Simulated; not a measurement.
Reactions of H₇NO₄Si₂, SMILES `O[SiH2]N[Si](O)(O)O`.

Computed with an electronic-structure code on PBE0-D4/def2-TZVP structures; ΔE is electronic, products minus reactants. CCSD(T)/CBS adds triple-zeta CCSD(T) − MP2 to the extrapolated MP2 energy (def2 sets, frozen cores). This one scheme is used for every species. DFT in def2-TZVPP. B3LYP here is the variant with VWN-RPA as its local correlation; programs differ in this. For Ge outer-core shells are correlated without core-valence functions, which leaves a few kJ/mol of doubt a bond. Scalar relativity is left out up to krypton. One conformer a species, not always the lowest.

```json
{"reaction": "`O[SiH2]N[Si](O)(O)O` + `BO[SiH](O)F` → `BO[Si](O)(O)O` + `O[SiH2]N[SiH](O)F`", "CCSD(T)/CBS(def2) (eV)": "0.07"}
{"reaction": "`O[SiH2]N[Si](O)(O)O` + `BN` → `BN[SiH2]O` + `N[Si](O)(O)O`", "CCSD(T)/CBS(def2) (eV)": "0.24"}
{"reaction": "`O[SiH2]N[Si](O)(O)O` + H–F → `O[SiH2]F` + `N[Si](O)(O)O`", "CCSD(T)/CBS(def2) (eV)": "-0.73"}
{"reaction": "`O[SiH2]N[Si](O)(O)O` + `C[SiH](O)[SiH3]` → `C[SiH](O)[Si](O)(O)O` + `O[SiH2]N[SiH3]`", "CCSD(T)/CBS(def2) (eV)": "0.46"}
{"reaction": "`O[SiH2]N[Si](O)(O)O` + H₂ → `O[SiH2]N[SiH](O)O` + H₂O", "CCSD(T)/CBS(def2) (eV)": "1.03"}
{"reaction": "`O[SiH2]N[Si](O)(O)O` + `O[SiH](O)S` → `O[SiH2]S[SiH](O)O` + `N[Si](O)(O)O`", "CCSD(T)/CBS(def2) (eV)": "?"}
{"reaction": "`O[SiH2]N[Si](O)(O)O` + `PS` → `O[SiH2]PS` + `N[Si](O)(O)O`", "CCSD(T)/CBS(def2) (eV)": "?"}
{"reaction": "`O[SiH2]N[Si](O)(O)O` + `C=[CH][GeH2][OH]` → `O[SiH2]/C=[CH]\\[GeH2][OH]` + `N[Si](O)(O)O`", "CCSD(T)/CBS(def2) (eV)": "?"}
{"reaction": "`O[SiH2]N[Si](O)(O)O` + `[AlH2][O][AlH2]` → `O[Si](O)(O)[O][AlH2]` + `O[SiH2][NH][AlH2]`", "CCSD(T)/CBS(def2) (eV)": "0.03"}
{"reaction": "`O[SiH2]N[Si](O)(O)O` + `N[SiH](O)Cl` → `O[SiH2]N[SiH](O)Cl` + `N[Si](O)(O)O`", "CCSD(T)/CBS(def2) (eV)": "0.10"}
```

Task: Fill in the missing values. (Best estimate.)

Result: Computed: `O[SiH2]N[Si](O)(O)O` + `O[SiH](O)S` → `O[SiH2]S[SiH](O)O` + `N[Si](O)(O)O`: -0.01 eV; `O[SiH2]N[Si](O)(O)O` + `PS` → `O[SiH2]PS` + `N[Si](O)(O)O`: +0.59 eV; `O[SiH2]N[Si](O)(O)O` + `C=[CH][GeH2][OH]` → `O[SiH2]/C=[CH]\[GeH2][OH]` + `N[Si](O)(O)O`: +0.80 eV.

Largest T1 diagnostic: 0.013, for `[AlH2][O][AlH2]`.

Wall times of runs on species here (2 to 15 atoms): PBE0-D4/def2-TZVPP single point (26 runs), 0.05 to 14 s each on 2 to 4 threads, plus one NVIDIA H100 GPU for 7 of the runs; PBE0-D4/def2-TZVP vibrational analysis (18 runs), 0.15 s to 6 min each on 2 to 4 threads, plus one NVIDIA H100 GPU for one of the runs. They ran on various AMD EPYC, Arm Neoverse and Intel Xeon processors (where recorded). Some hosts and some GPUs were shared, so the times are rough. The program was a development build.
